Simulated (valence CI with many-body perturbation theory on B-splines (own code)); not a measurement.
Results of a calculation; reference values are marked as such.
Fr54+: magnetic and hyperfine properties of the levels

Level of theory: valence CI with perturbative core correlation (CI+MBPT): five valence electrons over a frozen Dirac-Fock core [Ar] 3d10, radial functions for each j: 9 s, 9 p, 8 d, 6 f, 3 g, 1 h, with the one-electron correlation potential Σ1 (screened to all orders), the two-electron term Σ2, the three-electron term Σ3, Breit, model QED; selected single and double excitations, second order for the rest (own B-spline code, finite nucleus).

The last digits are not significant, and no measured levels were compared; by estimate large intervals hold to a few tenths of a per cent, small ones and those within an open d or f shell to about a per cent. Among the levels kept, up to 340 cm⁻¹ of a level comes from second order outside the variational space, and about a tenth of that is noise between levels of different J, which matters for small intervals.

A/g_I is the dipole constant over the nuclear g factor μ/I (μ in nuclear magnetons, uniformly magnetised nucleus), B/Q the quadrupole constant per barn. Both hold the static response of the core; the bare values leave it out. Large factors of s and p1/2 electrons are usually good to 5 to 10 %; those of open d and f shells near neutrality can be off by tens of per cent, and small factors of p3/2, d and f electrons come from cancelling terms and can be off by a factor of two or in sign, in half-filled shells by more. B is blank for J = 1/2, where it vanishes, and for nearly pure S terms. Energies count from the lowest level.

Levels are named by their leading jj configuration (3d3/2^4 stands for four electrons in 3d with j = 3/2), which in mixed levels can hold well under half, so a name can repeat and another be missing. Letters in brackets count levels of one name in rising energy.

| Level | E (eV) | g | A/g_I (MHz) | A/g_I bare | B/Q (MHz/b) | B/Q bare |
| --- | --- | --- | --- | --- | --- | --- |
| (4s^2 4p1/2^2 4p3/2) J=3/2 | 0.00 | 1.344 | 108000 | 104000 | 223000 | 217000 |
| (4s^2 4p1/2^2 4d3/2) J=3/2 | 201.35 | 0.784 | 55600 | 55900 | 39200 | 38900 |
| (4s^2 4p1/2 4p3/2^2) J=3/2 | 220.22 | 1.459 | -125000 | -123000 | 15800 | 15400 |
| (4s^2 4p1/2 4p3/2^2) J=5/2 | 227.00 | 1.192 | 346000 | 336000 | -649 | -610 |
| (4s^2 4p1/2 4p3/2^2) J=1/2 | 235.72 | 0.655 | 1290000 | 1260000 |  |  |
| (4s^2 4p1/2^2 4d5/2) J=5/2 | 257.74 | 1.201 | 27200 | 27500 | 29000 | 28800 |
| (4s 4p1/2^2 4p3/2^2) J=5/2 | 354.29 | 1.466 | 815000 | 791000 | 45900 | 44700 |
| (4s 4p1/2^2 4p3/2^2) J=1/2 | 373.45 | 2.055 | 3600000 | 3500000 |  |  |
| (4s 4p1/2^2 4p3/2^2) J=3/2 | 375.43 | 1.176 | -571000 | -555000 | -32000 | -31300 |
| (4s^2 4p1/2 4p3/2 4d3/2) J=5/2 [a] | 420.31 | 0.959 | 259000 | 253000 | -24600 | -23600 |
| (4s^2 4p1/2 4p3/2 4d3/2) J=3/2 [a] | 421.26 | 0.901 | 238000 | 233000 | -136000 | -132000 |
| (4s^2 4p1/2 4p3/2 4d3/2) J=1/2 [a] | 421.36 | 0.191 | 536000 | 526000 |  |  |
| (4s^2 4p1/2 4p3/2 4d3/2) J=7/2 | 427.36 | 1.026 | 254000 | 248000 | 247000 | 242000 |
| (4s^2 4p1/2 4p3/2 4d3/2) J=5/2 [b] | 445.92 | 1.163 | -12600 | -12000 | 233000 | 227000 |
| (4s^2 4p1/2 4p3/2 4d3/2) J=3/2 [b] | 448.29 | 1.195 | 38800 | 37500 | 19100 | 18200 |
| (4s^2 4p1/2 4p3/2 4d3/2) J=1/2 [b] | 449.41 | 1.698 | 553000 | 535000 |  |  |
| (4s^2 4p3/2^3) J=3/2 | 457.18 | 1.312 | 112000 | 108000 | -239000 | -232000 |
| (4s^2 4p1/2 4p3/2 4d5/2) J=7/2 [a] | 467.69 | 1.308 | -82300 | -79700 | 248000 | 242000 |
| (4s^2 4p1/2 4p3/2 4d5/2) J=9/2 | 475.43 | 1.185 | 191000 | 187000 | 247000 | 241000 |
| (4s^2 4p1/2 4p3/2 4d5/2) J=3/2 [a] | 475.64 | 1.348 | -202000 | -196000 | -89100 | -86600 |
| (4s^2 4p1/2 4p3/2 4d5/2) J=5/2 [a] | 478.20 | 1.121 | 273000 | 267000 | -166000 | -161000 |
| (4s^2 4p1/2^2 4f5/2) J=5/2 | 479.74 | 0.847 | 3780 | 5070 | 3280 | 2170 |
| (4s^2 4p1/2 4p3/2 4d5/2) J=5/2 [b] | 491.62 | 1.278 | -93700 | -90800 | 12200 | 12300 |
| (4s^2 4p1/2 4p3/2 4d5/2) J=7/2 [b] | 492.78 | 1.128 | 224000 | 219000 | -4670 | -4080 |
| (4s^2 4p1/2 4p3/2 4d5/2) J=3/2 [b] | 496.05 | 0.933 | 392000 | 383000 | 24800 | 24200 |
| (4s^2 4p1/2^2 4f7/2) J=7/2 | 496.62 | 1.139 | 12000 | 12800 | -2980 | -4590 |
| (4s^2 4p1/2 4p3/2 4d5/2) J=1/2 | 497.94 | 1.213 | -433000 | -418000 |  |  |
| (4s 4p1/2^2 4p3/2 4d3/2) J=5/2 [a] | 552.45 | 1.261 | 621000 | 603000 | 69200 | 67300 |
| (4s 4p1/2^2 4p3/2 4d3/2) J=3/2 [a] | 553.28 | 1.278 | 364000 | 354000 | -941 | -1310 |
| (4s 4p1/2^2 4p3/2 4d3/2) J=1/2 [a] | 553.57 | 2.377 | 1980000 | 1930000 |  |  |
| (4s 4p1/2^2 4p3/2 4d3/2) J=7/2 | 559.20 | 1.252 | 589000 | 573000 | 233000 | 228000 |
| (4s 4p1/2^2 4p3/2 4d3/2) J=3/2 [b] | 570.54 | 1.001 | 258000 | 251000 | -124000 | -121000 |
| (4s 4p1/2^2 4p3/2 4d3/2) J=1/2 [b] | 578.78 | 0.546 | 566000 | 552000 |  |  |
| (4s 4p1/2^2 4p3/2 4d3/2) J=5/2 [b] | 578.91 | 0.920 | -239000 | -231000 | 155000 | 151000 |
| (4s 4p1/2 4p3/2^3) J=3/2 [a] | 581.31 | 1.547 | 686000 | 666000 | -196000 | -191000 |
| (4s 4p1/2 4p3/2^3) J=5/2 | 592.23 | 1.304 | 1030000 | 1000000 | -266000 | -259000 |
| (4s 4p1/2^2 4p3/2 4d5/2) J=9/2 | 598.65 | 1.346 | 462000 | 450000 | 248000 | 242000 |
| (4s 4p1/2 4p3/2^3) J=1/2 | 605.66 | 1.360 | -1360000 | -1330000 |  |  |
| (4s 4p1/2 4p3/2^3) J=3/2 [b] | 606.99 | 1.082 | 180000 | 175000 | -39800 | -38700 |
| (4s 4p1/2^2 4p3/2 4d5/2) J=5/2 [a] | 610.36 | 1.378 | 717000 | 699000 | -127000 | -124000 |

Run time: the calculation behind this took 3.9 min of wall time on one thread of Arm Neoverse V1. The host was shared, so the time is rough.
